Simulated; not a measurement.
Results of a calculation; reference values are marked as such.
Species: the calcium ion Ca3+. Configuration: [Ne] 3s2 3p4.5 4p0.5 (fractional occupations, a model configuration). Level of theory: non-relativistic Kohn-Sham, r2SCAN, spin-polarised, spherical densities, point nucleus; open shells are filled with parallel spins first; meta-GGA in the generalised Kohn-Sham scheme (a radial shooting solver on a logarithmic mesh with Libxc functionals).

Unscreened Slater integrals over Kohn-Sham orbitals (eV). They are taken over the spin-up orbitals.

| integral | value |
|---|---|
| F0(4p,4p) | 7.6095 |
| F2(4p,4p) | 4.1305 |
| F0(4p,3p) | 9.6668 |
| F2(4p,3p) | 2.3389 |
| G0(4p,3p) | 0.59533 |
| G2(4p,3p) | 0.72033 |
| F0(4p,3s) | 9.7304 |
| G1(4p,3s) | 0.73246 |
| F0(4p,2p) | 10.644 |
| F2(4p,2p) | 0.81673 |
| G0(4p,2p) | 0.29970 |
| G2(4p,2p) | 0.32061 |
| F0(3p,3p) | 20.719 |
| F2(3p,3p) | 10.554 |
| F0(3p,3s) | 21.306 |
| G1(3p,3s) | 14.286 |
| F0(3p,2p) | 27.961 |
| F2(3p,2p) | 5.4027 |
| G0(3p,2p) | 2.1511 |
| G2(3p,2p) | 2.2091 |
| F0(3s,3s) | 21.955 |
| F0(3s,2p) | 29.039 |
| G1(3s,2p) | 2.3557 |
| F0(2p,2p) | 76.015 |
| F2(2p,2p) | 35.588 |

Derived for the open shells (J is the average intra-shell exchange parameter used in DFT+U). 3p: J = F2/5 = 2.111 eV. 4p: J = F2/5 = 0.8261 eV.

Time and hardware: the run behind this took 0.14 s (wall time) on one thread (processor not recorded).
